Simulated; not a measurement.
Reactions of CH4ClFGeOSe (`C[O][Ge]([F])([Cl])[SeH]`).

Calculated with an electronic-structure code (gas phase, PBE0-D4/def2-TZVP geometries, no zero-point term in ΔE). CCSD(T)/CBS is the MP2 limit (def2-TZVPP, def2-QZVPP) plus CCSD(T) − MP2 in def2-TZVPP, frozen cores. Functionals use def2-TZVPP. def2 core potentials past Kr. For Ge, Se, Sn outer-core shells are correlated without core-valence functions, which leaves a few kJ/mol of doubt a bond. Scalar relativity is left out up to krypton. One conformer a species, not always the lowest.

```json
{"reaction": "`C[O][Ge]([F])([Cl])[SeH]` + acetic acid → `C[O][Ge]([OH])([F])[Cl]` + `CC(=O)[SeH]`", "PBE0-D4 (eV)": "0.70"}
{"reaction": "`C[O][Ge]([F])([Cl])[SeH]` + `C=C(F)[SiH3]` → `C=C(F)[SiH2][SeH]` + `C[O][GeH]([F])[Cl]`", "PBE0-D4 (eV)": "0.00"}
{"reaction": "`C[O][Ge]([F])([Cl])[SeH]` + `[SH][SnH]([Cl])[Cl]` → `C[O][Ge]([F])([SH])[Cl]` + `[Cl][SnH]([Cl])[SeH]`", "PBE0-D4 (eV)": "-0.08"}
{"reaction": "`C[O][Ge]([F])([Cl])[SeH]` + `CS[SiH3]` → `CS[SiH2][SeH]` + `C[O][GeH]([F])[Cl]`", "PBE0-D4 (eV)": "-0.04"}
{"reaction": "`C[O][Ge]([F])([Cl])[SeH]` + `N=C(O)[SiH3]` → `N=C(O)[SiH2][SeH]` + `C[O][GeH]([F])[Cl]`", "PBE0-D4 (eV)": "0.17"}
{"reaction": "`C[O][Ge]([F])([Cl])[SeH]` + `CBC` → `CB(C)[SeH]` + `C[O][GeH]([F])[Cl]`", "PBE0-D4 (eV)": "-0.24"}
{"reaction": "`C[O][Ge]([F])([Cl])[SeH]` + `NBCF` → `C[O][GeH]([F])[SeH]` + `NB(Cl)CF`", "PBE0-D4 (eV)": "0.04"}
{"reaction": "`C[O][Ge]([F])([Cl])[SeH]` + `C[SiH](O)S` → `C[SiH](S)[SeH]` + `C[O][Ge]([OH])([F])[Cl]`", "PBE0-D4 (eV)": "0.61"}
{"reaction": "`C[O][Ge]([F])([Cl])[SeH]` + `F[C@H]1[SiH2][C@@H]1F` → `C[O][Ge]([F])([F])[SeH]` + `F[C@H]1[SiH2][C@@H]1Cl`", "PBE0-D4 (eV)": "-0.18"}
{"reaction": "`C[O][Ge]([F])([Cl])[SeH]` + `S[SiH]1C[SiH2]1` → `[SeH][SiH]1C[SiH2]1` + `C[O][Ge]([F])([SH])[Cl]`", "PBE0-D4 (eV)": "0.04"}
```

Q: Give the CCSD(T)/CBS values in the same order. (Best estimate.)

A: the program gave: 0.57, 0.01, -0.09, -0.04, 0.17, -0.27, 0.07, 0.60, -0.29, 0.03 eV.

Largest T1 diagnostic: 0.015, for `CC(=O)O`.

Wall-clock times of runs on species here (6 to 11 atoms): PBE0-D4/def2-TZVPP single point (26 runs), 1.1 to 12 s each on 2 to 4 threads, plus one NVIDIA H100 GPU for 3 of the runs; PBE0-D4/def2-TZVP vibrational analysis (16 runs), 39 s to 3.2 min each on 2 to 4 threads, plus one NVIDIA H100 GPU for one of the runs. They ran on various AMD EPYC, Arm Neoverse and Intel Xeon processors (where recorded). Some hosts and some GPUs were shared with other jobs. The program was a development build.
